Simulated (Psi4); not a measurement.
Psi4 was given this input:
```
memory 2 GB

molecule {
1 1
C    -0.72438958   -0.87288884   -0.09129060
N     0.55762667   -1.03705194   -0.15259445
N     1.09045631    0.16973986   -0.01179850
C     0.15167649    1.09037013    0.13747465
N    -1.01674140    0.44847481    0.09012567
H    -1.44403652   -1.66418423   -0.17208821
H     2.10037297    0.28380633   -0.02835101
H     0.29970022    2.14638776    0.27058309
H    -1.93914925    0.86096327    0.17262278
}

set {
  basis 3-21g
}

energy('mp4')
print_variables()
```

**Question.** What total energy does MP4/3-21G in Psi4 give?

**Answer.** -240.3391 Eh

**Question.** Give the MP2 correlation energy at the level MP4/3-21G.

**Answer.** -0.5028 Eh

**Question.** Give the nuclear repulsion energy at the level MP4/3-21G.

**Answer.** 176.4873 Eh

**Question.** What is the computed number of basis functions (MP4/3-21G)?

**Answer.** 53
